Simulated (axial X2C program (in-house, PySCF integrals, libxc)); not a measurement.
## Working with the constants of RbAt

A bond curve at the CCSD(T) level, with spin–orbit coupling, was computed with an in-house all-electron X2C program for linear molecules (integrals from PySCF) (basis At dyall-cv3z [12s14p10d5f1g], Rb dyall-cv3z [12s13p8d4f1g] (cores contracted in-house)) for the state Ω = 0 (closed shell). Its fit gives Re = 3.2956 Å, ωe = 118.1 cm⁻¹, ωexe = 0.245 cm⁻¹ and αe = 7.771e-05 cm⁻¹; the masses are 209.9871 and 84.9118 u. Two-component means X2C with spin–orbit coupling and atomic mean-field Coulomb and Gaunt terms.

Correlated methods: 26 electrons correlated (number of frozen shells: At 5 s, 4 p, 2 d, 1 f; Rb 3 s, 2 p, 1 d), 296 virtual spin orbitals or spinors in MP2, 140 natural virtuals in coupled cluster.

**Question.** Find the reduced mass, Be and the force constant.

**Answer.** From the CCSD(T) values: μ = 60.4627 u. Be = 16.8576/(μ Re²) = 0.02567 cm⁻¹. k = 5.8918×10⁻⁷ μ ωe² = 0.497 mdyn/Å.

**Question.** Where do the fundamental and the first overtone lie?

**Answer.** ν(1←0) = ωe − 2ωexe = 117.6 cm⁻¹; ν(2←0) = 2ωe − 6ωexe = 234.7 cm⁻¹.

**Question.** Give B0, the J = 1←0 line in GHz and the most populated J at 300 K (kT = 208.5 cm⁻¹).

**Answer.** B0 = Be − αe/2 = 0.02563 cm⁻¹; 2B0 = 1.537 GHz; J(max) ≈ √(kT/2B0) − 1/2 = 63.3, so J = 63.

**Question.** A Morse curve ties αe to the other constants (Pekeris). How well does that hold?

**Answer.** αe(Morse) = 6Be²/ωe × (√(ωexe/Be) − 1) = 6.995e-05 cm⁻¹; the CCSD(T) curve gives 7.771e-05 cm⁻¹, a ratio of 0.90.

**Question.** Estimate the centrifugal constant by the Kratzer relation.

**Answer.** D = 4Be³/ωe² = 4.85e-09 cm⁻¹.

The state is one determinant whose occupation by symmetry is held fixed; it was picked as the lowest of a PBE0 search that is not exhaustive. Coupled cluster ran in a truncated set of natural virtual spinors; the MP2 energy of the rest was added. (T) has no such correction and the atoms are truncated less, which lowers De at CCSD(T) by a hundredth of an eV or more.

Cost: the run behind this (2 atoms in its input) took 3.8 min of wall time on 2 threads of Arm Neoverse V2. The host was shared, so the time is rough.
